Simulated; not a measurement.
Task: All-electron atom: Lr+ in [Rn] 5f14 7s1.5 7p0.5 (fractional occupations, a model configuration). Method: scalar-relativistic Kohn-Sham, r2SCAN, spin-polarised, spherical densities, finite nucleus; open shells are filled with parallel spins first (spin-orbit coupling, left out, can overturn this in heavy ions); meta-GGA in the generalised Kohn-Sham scheme; Fermi nuclear charge, rms radius 5.95 fm (estimated from 0.836 A^(1/3) + 0.57 fm); computed with a radial shooting solver on a logarithmic mesh with Libxc functionals. Some entries of the table are withheld. Estimate them.

orbital,occ.,eigenvalue (Ry),<1/r> (bohr^-1)
1s up,1,-11312.70,153.0
1s down,1,-11312.70,153.0
2s up,1,-2217.046,36.17
2s down,1,-2217.045,36.17
2p up,3,-1755.913,27.99
2p down,3,-1755.913,27.99
3s up,1,-580.9596,13.15
3s down,1,-580.9595,13.15
3p up,3,-455.7893,10.91
3p down,3,-455.7891,10.91
3d up,5,-365.5610,9.950
3d down,5,-365.5608,9.950
4s up,1,-158.4794,5.761
4s down,1,-158.4787,5.761
4p up,3,-117.7062,4.896
4p down,3,-117.7055,4.896
4d up,5,-83.14319,4.405
4d down,5,-83.14243,4.405
4f up,7,-48.92783,4.059
4f down,7,-48.92718,4.059
5s up,1,-37.64416,2.668
5s down,1,-37.64315,2.668
5p up,3,-24.54426,2.251
5p down,3,-24.54350,2.251
5d up,5,-12.51635,1.900
5d down,5,-12.51510,1.900
6s up,1,-5.97204,1.135
6s down,1,-5.97010,1.135
6p up,3,-2.91948,0.8638
6p down,3,-2.91638,0.8654
5f up,7,-1.55252,(1)
5f down,7,-1.54946,(2)
7s up,1,(3),0.3851
7s down,0.5,(4),0.3924
7p up,0.5,-0.49378,0.2863
7p down,0,-0.39918,0.2986

Result: 
(1) 5f up <1/r> (bohr^-1): 1.351
(2) 5f down <1/r> (bohr^-1): 1.352
(3) 7s up eigenvalue (Ry): -0.91520
(4) 7s down eigenvalue (Ry): -0.83847

Run time: the calculation behind this took 0.5 s of wall time on one thread (processor not recorded).
